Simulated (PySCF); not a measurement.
H2O4P, charge -1, singlet, at a GFN2-xTB geometry (a state made from the parent by changing its charge); B3LYP/3-21G (PySCF).

This input is right and runs as meant.

Input for PySCF:
```python
from pyscf import gto, scf, dft

mol = gto.M(
    atom='''
O    -0.732586   -0.863303   -1.096222
P    -0.171924   -0.044746    0.008456
O    -0.955679    0.423908    1.179262
O     0.572162    1.300362   -0.647778
O     1.189191   -0.841944    0.561144
H     0.586561    1.868264    0.117498
H     1.407585   -1.349258   -0.215582
''',
    basis='3-21g',
    charge=-1,
    spin=0,
    verbose=4,
)

mf = dft.RKS(mol)
mf.xc = 'b3lyp'
mf.kernel()
```

It converges to -640.05925 Eh.

Edit:
```diff
 mf = dft.RKS(mol)
-mf.xc = 'b3lyp'
+mf0 = mf
+mf = mf0.density_fit(auxbasis='def2-universal-jkfit')
+mf0.xc = 'b3lyp'
 mf.kernel()
```

What happens when this is run?

xc was set on the first object after density_fit() had made a second one. The run ends without an error, but with the wrong result: -636.68694 Eh against -640.05925 Eh for the correct input (3.37 Eh). Signs: functional in use LDA,VWN in place of b3lyp.

Edit:
```diff
 mf.xc = 'b3lyp'
-mf.kernel()
+mf.kernel
+print('E =', mf.e_tot)
```

What does the program do after this edit?

mf.kernel was named but not called. No SCF is run; the script ends without an error and prints an energy of 0.

Edit:
```diff
     spin=0,
+    unit='Bohr',
 )
```

What happens when this is run?

unit='Bohr' was typed over coordinates in ångström. The run ends without an error, but with the wrong result: -626.63999 Eh against -640.05925 Eh for the correct input (13.42 Eh). Signs: nuclear repulsion 504.17 Eh in place of 266.80 Eh.
